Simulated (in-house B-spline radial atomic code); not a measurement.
Ionising Np5+ with different functionals

Computed with an all-electron radial atomic-structure program (B-spline basis): four-component Dirac-Coulomb Hamiltonian, Fermi nucleus of rms radius 5.74355 fm, spin-restricted, spherical fractional occupations for the functionals, and exact exchange of hybrids averaged over the configuration. The ionisation energy is the difference of two self-consistent energies, [Rn] 5f2 → [Rn] 5f1, without Breit or QED terms; ε is the level of the shell that loses the electron (mean over j). The electron is taken from both j subshells in proportion to 2j + 1, so the result is a j average, not the step between ground levels.

| method | rung | ΔSCF (eV) | -ε(5f) (eV) |
| --- | --- | --- | --- |
| B97-1 | global hybrid | ? | ? |
| BHandHLYP | global hybrid | 64.41 | 61.02 |
| wB97X | range-separated hybrid | ? | ? |
| LC-wPBE | range-separated hybrid | 65.00 | 61.89 |

**Question.** What does B97-1 give?

**Answer.** ΔSCF 64.98 eV, and -ε(5f) = 58.72 eV.

**Question.** What does wB97X give?

**Answer.** ΔSCF 64.78 eV, and -ε(5f) = 61.53 eV.

**Question.** Among the functionals, which spreads more, the ΔSCF values or the orbital energies?

**Answer.** The orbital energies: ΔSCF values span about 0.59 eV and the orbital energies 3.18 eV; here energy differences depend much less on the functional than eigenvalues do.

**Question.** How do they compare with the NIST value?

**Answer.** NIST lists 65 eV ± 2 (tabulated theory, ground level to ground level). Errors run from -0.59 to -0.00 eV; all lie within about twice that uncertainty, so the table can't rank the methods.

Time and hardware: 4 timed runs behind this needed 5 to 21 s of wall time each, on one thread (processor not recorded).
